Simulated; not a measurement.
Isolated molecules relaxed with PBE0-D4/def2-TZVP; ΔE leaves out vibrations. CCSD(T)/CBS adds triple-zeta CCSD(T) − MP2 to the extrapolated MP2 energy (def2 sets, frozen cores). DFT in def2-TZVPP. B3LYP here is the variant with VWN-RPA as its local correlation; programs differ in this. HSE06 is defined as in plane-wave codes. For As outer-core shells are correlated without core-valence functions, which leaves a few kJ/mol of doubt a bond. Scalar relativity is left out up to krypton. One conformer a species, not always the lowest.

Consider the redistribution: `[SiH3]N[AsH2]` + `CO[SiH2]Cl` → `CO[AsH2]` + `[SiH3]N[SiH2]Cl`.

```csv
level,ΔE (kJ/mol),difference from CCSD(T)/CBS
LDA (SPW92),22.0,-4.4
PBE-D4,19.5,-6.9
revPBE-D4,18.5,-7.9
r2SCAN-D4,23.7,-2.7
B97M-V,20.6,-5.8
PBE0-D4,23.7,-2.7
B3LYP-D4,23.9,-2.5
r2SCAN0-D4,26.8,0.4
HSE06-D4,23.7,-2.7
BHLYP-D4,28.2,1.8
CAM-B3LYP-D4,25.7,-0.7
ωB97X-V,24.7,-1.7
ωB97M-V,24.5,-1.9
B2PLYP,25.4,-1.0
PBE-QIDH,27.0,0.6
revPBE,19.3,-7.1
BLYP,20.7,-5.7
r2SCAN,23.8,-2.6
PBE0,23.9,-2.5
B3LYP,24.2,-2.2
r2SCANh,25.1,-1.3
r2SCAN0,27.0,0.6
HSE06,23.9,-2.5
BHLYP,28.3,1.9
CAM-B3LYP,25.9,-0.5
LC-ωPBE,25.7,-0.7
RPA@PBE/def2-TZVPP,24.3,-2.1
HF/def2-SVP,30.4,4.0
MP2/def2-SVP,26.2,-0.2
CCSD/def2-SVP,25.2,-1.2
CCSD(T)/def2-SVP,23.9,-2.5
MP2/def2-TZVPP,27.8,1.4
SCS-MP2/def2-TZVPP,27.3,0.9
CCSD/def2-TZVPP,27.7,1.3
CCSD(T)/def2-TZVPP,26.0,-0.4
HF/def2-QZVPP,32.6,6.2
SCS-MP2/def2-QZVPP,27.6,1.2
HF/CBS(def2),32.6,6.2
MP2/CBS(def2),28.1,1.7
CCSD/CBS(def2),28.0,1.6
CCSD(T)/CBS,26.4,0
```

Largest T1 diagnostic among the species: 0.012.

In def2-TZVPP, CCSD(T) changes the Hartree–Fock value by −6.4 kJ/mol (the triples alone add −1.7 kJ/mol) and MP2 changes it by −4.6 kJ/mol. From BLYP to BHLYP (50 % exact exchange), in def2-TZVPP and without D4, ΔE moves by +7.6 kJ/mol. Leaving LDA and LC-ωPBE aside and taking each functional with its dispersion term where it has one, the values spread over 9.7 kJ/mol, from revPBE-D4 to BHLYP-D4.

CCSD(T)/CBS has its own doubt, a few kJ/mol and more with outer-core shells, so smaller differences from it don't rank the levels.

Wall-clock times of runs on species here (8 to 10 atoms): revPBE-D4/def2-TZVPP single point (4 runs), 1.6 to 2.8 s each; BHLYP-D4/def2-TZVPP single point (4 runs), 2.3 to 4.2 s each; r2SCAN-D4/def2-TZVPP single point (4 runs), 3.8 to 7 s each; B3LYP-D4/def2-TZVPP single point (4 runs), 3 to 6.5 s each; MP2/def2-QZVPP single point (4 runs), 16 to 29 s each; PBE0-D4/def2-TZVP vibrational analysis (4 runs), 78 s to 2.5 min each. They ran on 2 threads of Arm Neoverse V1 (where recorded). Some hosts were shared, so the times are rough. The program was a development build.
